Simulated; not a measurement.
A set of 12 reactions (ligand exchange), with CCSD(T)/CBS values in kJ/mol:

```json
{"reaction": "`C[SiH](C)[SiH2]F` + HCl → `C[SiH](C)[SiH2]Cl` + H–F", "ΔE": "22.7"}
{"reaction": "`[BH2][GeH2][CH2][SiH3]` + HCl → `[SiH3][CH2][GeH2][Cl]` + BH₃", "ΔE": "-84.3"}
{"reaction": "`[SiH3]CN[SiH2]Cl` + PH₃ → `P[SiH2]Cl` + `NC[SiH3]`", "ΔE": "47.3"}
{"reaction": "`C[O][Ge]([OH])([O]C)[O]C` + CH₃OH → `C[O][Ge]([O]C)([O]C)[O]C` + H₂O", "ΔE": "-4.3"}
{"reaction": "`BO[SiH](O)[SiH3]` + HCl → `BO[SiH]([SiH3])Cl` + H₂O", "ΔE": "-0.9"}
{"reaction": "`C[N](C)[GeH3]` + `[SiH3]N[SiH3]` → `[SiH3][N]([SiH3])[GeH3]` + `CNC`", "ΔE": "-15.6"}
{"reaction": "`C[S][Ge][F]` + CH₃OH → `C[O][Ge][F]` + CH₃SH", "ΔE": "-4.4"}
{"reaction": "`C=C[SiH](Cl)/C=C\\[SiH](Cl)Cl` + HBr → `C=C[SiH](Cl)Br` + `C=C[SiH](Cl)Cl`", "ΔE": "-101.9"}
{"reaction": "`C[NH][SnH]([Cl])[O]C` + H–F → `C[NH][SnH]([F])[O]C` + HCl", "ΔE": "37.3"}
{"reaction": "`C=C[SiH](Cl)/C=C\\[SiH](Cl)Cl` + CH₃SH → `CS[SiH](Cl)Cl` + `C=C[SiH](Cl)C=C`", "ΔE": "-66.0"}
{"reaction": "`BC(C)F` + `O=[C](O)[GeH3]` → `BO[C](=O)[GeH3]` + `CCF`", "ΔE": "-116.2"}
{"reaction": "`[OH][In]([SH])[O][SiH3]` + `O[Si]O[SiH3]` → `[SiH3]O[Si]O[SiH3]` + `[OH][In]([OH])[SH]`", "ΔE": "11.5"}
```

Isolated molecules relaxed with PBE0-D4/def2-TZVP; ΔE leaves out vibrations. CCSD(T)/CBS is the MP2 limit (def2-TZVPP, def2-QZVPP) plus CCSD(T) − MP2 in def2-TZVPP, frozen cores. This one scheme is used for every species. Double bonds are as drawn, so ΔE can hold a change between cis and trans. DFT in def2-TZVPP. B3LYP here is the variant with VWN-RPA as its local correlation; programs differ in this. def2 core potentials past Kr. For Br, Ge, In, Sn outer-core shells are correlated without core-valence functions, which leaves a few kJ/mol of doubt a bond. Scalar relativity is left out up to krypton. One conformer a species, not always the lowest.

Task: Give the mean, mean absolute and largest difference (level minus CCSD(T)/CBS, kJ/mol) for: r2SCAN-D4, PBE0-D4, ωB97M-V, B2PLYP, r2SCAN, B3LYP, HF/def2-TZVPP, MP2/def2-TZVPP, SCS-MP2/def2-TZVPP, CCSD/def2-TZVPP, CCSD(T)/def2-TZVPP, SCS-MP2/def2-QZVPP, HF/CBS(def2), MP2/CBS(def2). (Best estimate.)

Result: the program gave:
```json
{"level": "r2SCAN-D4", "mean": "0.6", "mean absolute": "3.2", "largest": "-6.8"}
{"level": "PBE0-D4", "mean": "1.0", "mean absolute": "4.2", "largest": "10.0"}
{"level": "ωB97M-V", "mean": "0.5", "mean absolute": "3.1", "largest": "-6.7"}
{"level": "B2PLYP", "mean": "-0.8", "mean absolute": "5.1", "largest": "8.9"}
{"level": "r2SCAN", "mean": "0.0", "mean absolute": "4.5", "largest": "-8.0"}
{"level": "B3LYP", "mean": "-0.8", "mean absolute": "6.6", "largest": "-13.2"}
{"level": "HF/def2-TZVPP", "mean": "-3.8", "mean absolute": "11.2", "largest": "-27.1"}
{"level": "MP2/def2-TZVPP", "mean": "-0.1", "mean absolute": "2.6", "largest": "-8.4"}
{"level": "SCS-MP2/def2-TZVPP", "mean": "-0.5", "mean absolute": "4.1", "largest": "-10.8"}
{"level": "CCSD/def2-TZVPP", "mean": "0.9", "mean absolute": "3.3", "largest": "6.8"}
{"level": "CCSD(T)/def2-TZVPP", "mean": "1.3", "mean absolute": "2.9", "largest": "5.8"}
{"level": "SCS-MP2/def2-QZVPP", "mean": "-1.3", "mean absolute": "3.4", "largest": "-11.3"}
{"level": "HF/CBS(def2)", "mean": "-4.2", "mean absolute": "12.2", "largest": "-27.8"}
{"level": "MP2/CBS(def2)", "mean": "-1.4", "mean absolute": "3.0", "largest": "-8.3"}
```

The largest T1 diagnostic in the set is 0.016, for `[OH][In]([OH])[SH]` (customary mark 0.02).

CCSD(T)/CBS is a level of theory with its own doubt, and the functionals carry their triple-zeta basis error, so these figures describe this set and don't rank the functionals.

Wall-clock times of runs on species here (2 to 21 atoms): PBE0-D4/def2-TZVPP single point (40 runs), 0.15 to 21 s each on 2 to 5 threads, plus one NVIDIA H100 GPU for 7 of the runs; B97M-V/def2-TZVPP single point (31 runs), 0.45 to 24 s each on 2 to 5 threads, plus one NVIDIA H100 GPU for 3 of the runs; CCSD(T)/def2-QZVPP single point (10 runs), 0.75 to 87 s each on 2 to 4 threads, plus one NVIDIA H100 GPU for 2 of the runs; MP2/def2-QZVPP single point (30 runs), 3.2 to 56 s each on 2 to 5 threads, plus one NVIDIA H100 GPU for 8 of the runs; PBE0-D4/def2-TZVP relaxation (40 runs), 0.65 s to 2.6 min each on 2 to 5 threads, plus one NVIDIA H100 GPU for 7 of the runs; PBE0-D4/def2-TZVP vibrational analysis (29 runs), 0.8 s to 8.4 min each on 2 to 4 threads, plus one NVIDIA H100 GPU for one of the runs. They ran on various AMD EPYC, Arm Neoverse and Intel Xeon processors (where recorded). Some hosts and some GPUs were shared, and the program was a development build.
